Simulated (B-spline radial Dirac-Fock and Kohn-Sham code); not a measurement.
## How the binding energies of Lr³⁺ add up

System: the Lr³⁺ ion in the configuration 1s2 2s2 2p6 3s2 3p6 3d10 4s2 4p6 4d10 4f14 5s2 5p6 5d10 5f13 6s2 6p6 6d1 (an excited configuration); nuclear rms radius 5.9465 fm (A = 266).

Input file task.json (cfg lists n, l and occupation; rrms is the nuclear radius in fm):

```json
{"items": [{
  "Z": 103,
  "q": 3,
  "cfg": [[1, 0, 2], [2, 0, 2], [2, 1, 6], [3, 0, 2], [3, 1, 6], [3, 2, 10], [4, 0, 2], [4, 1, 6], [4, 2, 10], [4, 3, 14], [5, 0, 2], [5, 1, 6], [5, 2, 10], [5, 3, 13], [6, 0, 2], [6, 1, 6], [6, 2, 1]],
  "A": 266,
  "rrms": 5.9465,
  "do": ["binding"]
}]}
```

Command: `python xray_run.py task.json out`

The computed values come from a B-spline atomic structure program: Dirac-Fock (average of configuration) total-energy differences with a finite nucleus, the Breit interaction including its frequency dependence, and self-energy and vacuum-polarisation corrections. Electron correlation is not included. Energies are counted from the vacuum level. Subshells whose hole state is unreliable or did not converge are left out.

All terms are in eV, carry their sign (relaxation lowers the binding energy) and add up to the binding energy; ⟨r⟩ is the mean radius of the orbital in the initial state.

```csv
subshell,−ε (Koopmans),relaxation,Gaunt,retardation,QED,binding energy,⟨r⟩ (bohr)
K (1s),154218.9,-118.15,-796.23,77.62,-385.77,152996.3,0.011
L1 (2s),30366.9,-71.07,-103.61,8.49,-69.04,30131.6,0.047
L2 (2p1/2),29388.1,-77.93,-172.53,14.48,-9.84,29142.3,0.037
L3 (2p3/2),22552.0,-69.03,-101.50,25.89,-9.92,22397.4,0.049
M1 (3s),8052.2,-41.65,-21.73,1.91,-16.08,7974.6,0.123
M2 (3p1/2),7601.0,-43.62,-35.50,2.34,-2.80,7521.5,0.115
M3 (3p3/2),5966.6,-38.70,-20.31,5.46,-2.83,5910.3,0.136
M4 (3d3/2),5274.2,-42.91,-15.62,1.62,0.98,5218.2,0.117
M5 (3d5/2),4969.8,-41.41,-11.08,1.76,0.27,4919.4,0.123
N1 (4s),2255.4,-21.09,-5.39,0.48,-4.46,2225.0,0.265
N2 (4p1/2),2043.0,-21.43,-8.86,0.54,-0.68,2012.6,0.262
N3 (4p3/2),1588.6,-18.80,-4.54,1.38,-0.72,1565.9,0.301
N4 (4d3/2),1256.6,-19.36,-2.84,0.24,0.29,1234.9,0.294
N5 (4d5/2),1177.0,-18.63,-1.71,0.29,0.11,1157.0,0.305
O1 (5s),571.1,-9.37,-1.32,0.11,-1.21,559.3,0.540
O2 (5p1/2),479.9,-9.05,-2.12,0.11,-0.16,468.7,0.555
O3 (5p3/2),360.3,-7.41,-0.96,0.33,-0.17,352.1,0.634
O4 (5d3/2),225.1,-6.56,-0.42,0.03,0.08,218.2,0.689
O5 (5d5/2),207.0,-6.10,-0.17,0.04,0.04,200.8,0.716
"O6,7 (5f)",52.19,-3.86,0.17,-0.04,0.05,48.50,0.962
P1 (6s),113.9,-1.97,-0.25,0.01,-0.26,111.5,1.179
P2 (6p1/2),82.97,-1.69,-0.36,0.01,-0.03,80.91,1.283
P3 (6p3/2),61.32,-1.02,-0.12,0.05,-0.02,60.20,1.527
"P4,5 (6d)",29.83,-0.25,0.00,0.00,0.01,29.58,2.231
```

For the deepest level, K (1s), the Breit terms make up -0.470 % of the binding energy, QED -0.252 % and orbital relaxation -0.077 %.

Spin-orbit splittings: 2p 6744.8 eV, 3p 1611.2 eV, 3d 298.9 eV, 4p 446.7 eV, 4d 77.89 eV, 5p 116.6 eV, 5d 17.42 eV.
